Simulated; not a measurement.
Reaction (ligand exchange at a Ge–C bond): `[CH3][GeH2][C]#N` + H₂S → `N#[C][GeH2][SH]` + CH₄

Gas-phase electronic energies from the program, PBE0-D4/def2-TZVP geometries. CCSD(T)/CBS is the MP2 limit (def2-TZVPP, def2-QZVPP) plus CCSD(T) − MP2 in def2-TZVPP, frozen cores. This one scheme is used for every species. Functionals use def2-TZVPP. For Ge outer-core shells are correlated without core-valence functions, which leaves a few kJ/mol of doubt a bond. Scalar relativity is left out up to krypton. One conformer a species, not always the lowest.

`[CH3][GeH2][C]#N`:

```xyz
9

C     0.361    0.102   -1.258
Ge   -0.112   -0.619    0.481
C    -0.516    0.872    1.640
N    -0.750    1.779    2.310
H    -0.471    0.679   -1.661
H     0.595   -0.712   -1.944
H     1.232    0.751   -1.167
H     1.041   -1.373    1.152
H    -1.380   -1.480    0.448
```

H₂S:

```xyz
3

S    -0.429   -0.330   -0.302
H    -0.446    0.844    0.347
H     0.875   -0.514   -0.044
```

`N#[C][GeH2][SH]`:

```xyz
7

N    -0.564    2.611    0.076
C    -0.527    1.460    0.074
Ge   -0.441   -0.466    0.045
S     1.598   -1.113    0.583
H    -0.836   -0.889   -1.371
H    -1.384   -0.988    1.127
H     2.155   -0.615   -0.534
```

CH₄:

Cartesian coordinates in Å:
```
C 0.000 0.000 0.000
H -1.018 -0.283 -0.265
H 0.685 -0.796 -0.291
H 0.065 0.160 1.076
H 0.268 0.919 -0.520
```

(1) Is it downhill or uphill in electronic energy at CCSD(T)/CBS, and by how much? (Estimate.)

(2) What do these levels give: LDA (SPW92), BLYP-D4, revPBE, r2SCAN, CAM-B3LYP, CCSD/def2-TZVPP? (An estimate is asked.)

(3) What do rigid-rotor, harmonic-oscillator terms from PBE0-D4/def2-TZVP frequencies (298.15 K, 1 bar) make of the CCSD(T)/CBS value? (An estimate is asked.)

Largest T1 diagnostic among the species: 0.012.

## Answers

(1) The program gave: Downhill: ΔE = -0.52 eV.

(2) The program gave: LDA (SPW92) -0.52, BLYP-D4 -0.59, revPBE -0.59, r2SCAN -0.59, CAM-B3LYP -0.53, CCSD/def2-TZVPP -0.50 eV.

(3) Computed: ΔZPE = +0.06 eV, ΔH = -0.46 eV, ΔS = -12 J/(mol·K), ΔG = -0.42 eV.

Leaving LDA and LC-ωPBE aside and taking each functional with its dispersion term where it has one, the values, not all of them listed here, spread over 0.07 eV, from B97M-V to ωB97X-V. LDA lies +0.06 eV from PBE without D4. At CCSD(T), def2-SVP lies −0.03 eV from the extrapolated value and def2-TZVPP +0.01 eV.

Wall times of runs on species here (3 to 9 atoms): BLYP-D4/def2-TZVPP single point (4 runs), 0.2 to 2.6 s each; CCSD(T)/def2-SVP single point (4 runs), 0.15 to 12 s each; B97M-V/def2-TZVPP single point (4 runs), 0.55 to 8 s each; CCSD(T)/def2-QZVPP single point (2 runs), 4.8 to 8 s each; CCSD(T)/def2-TZVPP single point (4 runs), 0.3 s to 1.8 min each; PBE0-D4/def2-TZVP vibrational analysis (4 runs), 1.7 s to 4.5 min each. They ran on 2 threads of Intel Xeon 6975P-C (where recorded). Some hosts were shared with other jobs. The program was a development build.
